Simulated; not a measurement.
(1) Predict a relaxed structure of trans-Cr(acnac)2 (C₁₀H₁₆CrN₂O₂), charge 0, quintet, at PBE-D4/def2-SVP.

Answers

(1) 
```xyz
31

C    -1.388   -1.486   -2.131
C    -2.601   -1.543   -3.031
C    -0.404   -2.486   -2.212
C     0.776   -2.534   -1.416
C     1.743   -3.680   -1.623
C     1.390    1.488    2.129
C     2.603    1.546    3.029
C     0.406    2.488    2.210
C    -0.775    2.534    1.415
C    -1.746    3.677    1.626
Cr    0.001    0.000   -0.001
N     1.060   -1.613   -0.503
N    -1.059    1.613    0.502
O    -1.356   -0.475   -1.326
O     1.358    0.476    1.325
H    -2.595   -2.417   -3.708
H    -3.522   -1.571   -2.411
H    -2.658   -0.614   -3.636
H    -0.556   -3.292   -2.943
H     1.399   -4.385   -2.401
H     1.881   -4.246   -0.677
H     2.742   -3.295   -1.919
H     1.945   -1.777   -0.006
H     2.599    2.423    3.702
H     2.657    0.620    3.638
H     3.524    1.568    2.409
H     0.557    3.294    2.940
H    -1.384    4.402    2.378
H    -2.731    3.289    1.965
H    -1.921    4.219    0.673
H    -1.944    1.777    0.005
```
Point group C2h (tolerance 0.1 Å). The metal has 4 neighbours: N 1.99 Å, N 1.99 Å, O 1.96 Å, O 1.96 Å. This is one stationary point.

The PBE-D4/def2-SVP relaxation behind this (31 atoms in its input) needed 12 s of wall time on one NVIDIA H100 GPU, with 2 threads of AMD EPYC 7R13. The command was `dft run in.yaml --threads 2 --pin off --events-out ev --progress --plain --max-ram 32768MiB --backend cuda --devices 0, --max-vram 18GiB`. The host and GPU were shared with other jobs. The program was a development build.
